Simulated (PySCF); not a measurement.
C2H4BCl, SMILES B/C=C\Cl (PBE0/def2-SVP optimised geometry):

```
8

B      1.034     0.567     0.000
C      0.119    -0.672     0.000
C     -1.229    -0.672     0.000
Cl    -2.234     0.718     0.000
H      0.569     1.680    -0.001
H      2.234     0.426     0.000
H      0.551    -1.680     0.000
H     -1.822    -1.593     0.000
```

Level of theory: PBE0/def2-TZVP in PySCF.

Problem. What are the frontier orbital energies and the dipole moment?

Solution. HOMO-2 -9.35 eV, HOMO-1 -8.97 eV, HOMO -7.99 eV, LUMO -2.42 eV, LUMO+1 1.03 eV; dipole moment 1.62 D.

On the same geometry PySCF 2.14.0 with PBE/def2-TZVP gives HOMO-2 -7.88 eV, HOMO-1 -7.56 eV, HOMO -6.93 eV, LUMO -3.34 eV, LUMO+1 -0.12 eV; dipole moment 1.68 D.

Meta-Löwdin charges at PBE0/def2-TZVP: B1 -0.03, C2 -0.23, C3 -0.04, Cl4 -0.01, H5 0.02, H6 0.01, H7 0.13, H8 0.14.
